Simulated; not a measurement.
CH5AlOSe can be A, `[AlH2][O]C[SeH]`, or B, `[OH][AlH][CH2][SeH]`.

Gas-phase electronic energies from the program, PBE0-D4/def2-TZVP geometries. CBS: MP2 limit from def2 TZ/QZ plus the TZ coupled-cluster correction, frozen cores. DFT in def2-TZVPP. B3LYP here is the variant with VWN-RPA as its local correlation; programs differ in this. For Se outer-core shells are correlated without core-valence functions, which leaves a few kJ/mol of doubt a bond. Scalar relativity is left out up to krypton. Each species was taken in one conformer, which may not be the lowest. Close contacts that the SMILES don't draw, and that count in the energies: Se···Al 2.66 Å in `[AlH2][O]C[SeH]`; Se···Al 2.72 Å in `[OH][AlH][CH2][SeH]`.

Task: Which isomer does CCSD(T)/CBS put lower? Give the gap. (Estimate.)

Result: The calculation gave: B, by 21.0 kcal/mol.

Task: Give E(B) − E(A) in kcal/mol with LDA (SPW92), PBE-D4, B2PLYP, B3LYP, B3LYP-D4, r2SCAN-D4, PBE0-D4. (Estimate.)

Result: the program gave: LDA (SPW92) -16.4, PBE-D4 -17.5, B2PLYP -20.3, B3LYP -19.3, B3LYP-D4 -18.6, r2SCAN-D4 -18.9, PBE0-D4 -18.5. None reverses the order clearly.

Task: Does the order hold for the free energy at 298.15 K (harmonic terms from PBE0-D4)? (An estimate is asked.)

Result: The calculation gave: Yes: G(B) − G(A) = -20.8 kcal/mol, for one conformer each.

Largest T1 diagnostic: 0.011.

In def2-TZVPP, CCSD(T) changes the Hartree–Fock value by −1.0 kcal/mol (the triples alone add +0.4 kcal/mol) and MP2 changes it by −2.7 kcal/mol. Leaving LDA and LC-ωPBE aside and taking each functional with its dispersion term where it has one, the values, not all of them listed here, spread over 3.6 kcal/mol, from B2PLYP to revPBE-D4. LDA lies +1.5 kcal/mol from PBE without D4.

Wall-clock times of runs on species here (9 atoms): revPBE-D4/def2-TZVPP single point (2 runs), 1.8 to 2 s each; LC-wPBE/def2-TZVPP single point (2 runs), 2.5 s each; PBE0-D4/def2-TZVPP single point (2 runs), 2.5 to 2.7 s each; r2SCAN-D4/def2-TZVPP single point (2 runs), 3.9 to 4.5 s each; PBE0-D4/def2-TZVP relaxation (2 runs), 23 to 31 s each; PBE0-D4/def2-TZVP vibrational analysis (2 runs), 2 min each. They ran on 4 threads of Arm Neoverse V1 or Intel Xeon Platinum 8259CL (where recorded). Some hosts were shared, and the program was a development build.
